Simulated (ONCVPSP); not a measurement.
**Building the ONCV potential for Es (PBE, scalar-relativistic).**

einsteinium (Es), optimised norm-conserving Vanderbilt (ONCV), made with ONCVPSP 4.0.1 (PBE, scalar-relativistic). Core [Xe] 4f14, reference 5d10 5f11 6s2 6p6 6d0.5 7s1.5. Waves: 6s+7s: rc 1.95 bohr, ncon 4, nbas 8, qcut 7.3 1/bohr, 2 projectors; 6p: rc 2.75 bohr, ncon 4, nbas 7, qcut 4.4 1/bohr, 2 projectors, debl 2.2 Ha; 5d+6d: rc 1.25 bohr, ncon 4, nbas 9, qcut 11.5 1/bohr, 2 projectors; 5f: rc 1.05 bohr, ncon 3, nbas 7, qcut 10.8 1/bohr, 2 projectors, debl 1.3 Ha. Local part: polynomial inside 1.05 bohr (lpopt 3, dvloc0 1 Ha). Core correction: none.

Q: Estimate the cutoffs (Ha) at which the residual kinetic energy of the hardest occupied pseudo-wave falls to 1 and 0.1 mHa per electron.

A: 133 Ha and 265 Ha.

Q: Does the potential have ghost states?

A: Ghosts flagged at negative energy: s at -137.3 eV; GHOST(+) flagged for p at 37.3 eV. A true bound ghost makes a file unfit for plane-wave use.

Q: Which valence shell sets the plane-wave cutoff?

A: 5f: 133 Ha for 1 mHa per electron, against 54 Ha for 5d.

Its largest configuration-test error is +2.2 meV (5d10 5f11 6s2 6p6 6d0 7s2). 3 of 4 tests not solved or not reliable.

Time and hardware: the ONCVPSP run behind this took 4.8 s on one thread (processor not recorded).
